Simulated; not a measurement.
Results of a calculation; reference values are marked as such.
Exchange energies: the exact (Fock) value of the Kohn-Sham orbitals and density-functional approximations, as 100 (|E| - |E exact|)/|E exact|, negative where the magnitude is too small. Species: No [Rn] 5f14 7s2; Rb [Kr] 5s1. Code: a radial shooting solver on a logarithmic mesh with Libxc functionals. Model: non-relativistic Kohn-Sham, r2SCAN, spin-polarised, spherical densities, point nucleus; meta-GGA in the generalised Kohn-Sham scheme. Every spin shell is full or empty, so the densities are truly spherical. Functionals are evaluated on that one density, not self-consistently.

| functional | No | Rb |
|---|---|---|
| exact (hartree) | -511.803 | -97.8450 |
| LDA | -3.37 | -5.49 |
| revPBE | -0.23 | -0.25 |
| G96 | +0.51 | +0.31 |
| EV93 | -0.53 | -0.06 |
| revTPSS | -0.85 | -0.83 |
| SCAN | +0.02 | +0.24 |
| Tao-Mo | -0.79 | -0.69 |
| TASK | -1.64 | -2.43 |

Of two timed runs behind this, the shorter took 0.2 s of wall time and the longer 0.31 s, on one thread (processor not recorded).
